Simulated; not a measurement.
Problem. Isoelectronic series with 16 electrons, all held in the configuration [Ne] 3s2 3p4, which need not be the ground one along the series. Method: scalar-relativistic Kohn-Sham, LDA (Slater exchange, Perdew-Wang correlation), spin-polarised, spherical densities, point nucleus; open shells are filled with parallel spins first (spin-orbit coupling, left out, can overturn this in heavy ions); computed with a radial shooting solver on a logarithmic mesh with Libxc functionals. Total energies (hartree) and mean radii <r> (bohr):

ion    E (hartree)  3p down   3p up  3s down
S       -397.85962    2.122   2.044    1.705
Cr8+   -1026.13710   0.8317  0.8276   0.8183
Ge16+  -1964.04720   0.5348  0.5334   0.5426
Zr24+  -3220.29904   0.3947  0.3940   0.4050
Cd32+  -4807.48573   0.3123  0.3119   0.3216
Ba40+   -6742.4628   0.2577  0.2575   0.2653
Gd48+   -9047.3420   0.2188  0.2186   0.2244
Hf56+  -11751.0683   0.1895  0.1894   0.1932
Ra72+  -18521.6630   0.1482  0.1481   0.1479

Estimate the row of Hg64+.

Solution. E (hartree) -14891.9226; 3p down 0.1666; 3p up 0.1665; 3s down 0.1683.

Cost: 10 timed runs behind this took 0.11 to 0.13 s of wall time each (median 0.12 s), on one thread (processor not recorded).
